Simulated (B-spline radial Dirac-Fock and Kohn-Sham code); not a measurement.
ΔSCF core binding energies without Breit or QED terms, calculated with a B-spline atomic structure program.

A sound run for seaborgium as Sg⁴⁺, configuration 1s2 2s2 2p6 3s2 3p6 3d10 4s2 4p6 4d10 4f14 5s2 5p6 5d10 5f14 6s2 6p6 6d2 (predicted ground configuration): The ground state converged in 10 iterations, with total energy -40720.78613 Ha, virial ratio 1.74210 and highest orbital energy -44.51 eV. ΔSCF binding energies: K (1s) 166014.6 eV, L3 (2p3/2) 24061.3 eV, M5 (3d5/2) 5353.8 eV.

A second run, with one unsound setting: The ground state converged in 10 iterations, with total energy -28220.41792 Ha, virial ratio 1.65152 and highest orbital energy -28.76 eV. ΔSCF binding energies: K (1s) 105859.4 eV, L3 (2p3/2) 20133.6 eV, M5 (3d5/2) 7011.5 eV.

```
iter   energy (Ha)        error
   1   -27597.13626778  2.02e+01
   2   -28153.41053997  9.07e+00
   3   -28212.62468987  2.58e+00
   4   -28219.57662620  1.10e+00
   5   -28220.32103381  2.69e-01
   6   -28220.41781912  7.89e-03
   7   -28220.41792108  2.07e-04
   8   -28220.41792193  2.66e-05
   9   -28220.41792194  2.69e-06
  10   -28220.41792194  8.83e-08
```

Q: Which fault fits the second run best?
A. overfilled shell
B. mesh too coarse
C. unbound anion
D. speed of light below Z

A: B. The input had h = 2.0: h is too large to resolve the orbitals.
